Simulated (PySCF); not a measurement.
Al(H)(Me)(OEt) (C3H9AlO), SMILES [AlH]([CH3])[O]CC. Atoms are numbered in the order given.

```xyz
14

Al    -0.1022    -0.1778     1.2253
H     -1.1717    -1.2650     1.6818
C      1.2526     0.5900     2.3890
H      1.8814     1.3223     1.8597
H      1.9127    -0.1921     2.8010
H      0.7928     1.0970     3.2542
O     -0.1563     0.3495    -0.3949
C     -0.9061     0.0644    -1.5350
C     -0.0535    -0.5874    -2.6050
H     -1.7684    -0.5917    -1.2982
H     -1.3312     1.0065    -1.9293
H      0.3429    -1.5532    -2.2537
H     -0.6385    -0.7685    -3.5201
H      0.8012     0.0575    -2.8596
```
Charge 0, spin multiplicity 1.

Geometry: PBE0-D3(BJ)/def2-SVP. The structure was generated by enumeration; whether it is a known compound was not checked. One conformer was computed; it need not be the lowest.

These are PySCF with HF/def2-TZVP values and carry that method's errors.

Atomic charges (e):

```csv
atom,meta-Löwdin,Löwdin,Mulliken,IAO
Al1,1.00,0.27,0.71,1.18
H2,-0.20,-0.13,___,-0.27
C3,-0.63,-0.49,-0.62,-0.79
H4,0.11,0.13,0.13,0.14
H5,0.11,0.13,0.12,0.13
H6,0.11,0.13,0.12,0.13
O7,-0.73,0.03,___,-0.76
C8,0.11,-0.34,0.07,0.06
C9,-0.28,-0.29,___,-0.36
H10,0.06,0.11,___,0.09
H11,0.08,0.11,___,0.10
H12,0.09,0.11,0.09,0.11
H13,0.09,0.11,0.10,0.12
H14,0.09,0.11,0.10,0.12
```

Question: Some entries are withheld; supply them. (The exact figures need the calculation; the answer reports its results.)

Answer: 
- H2, Mulliken: -0.15
- O7, Mulliken: -0.51
- C9, Mulliken: -0.29
- H10, Mulliken: 0.06
- H11, Mulliken: 0.07
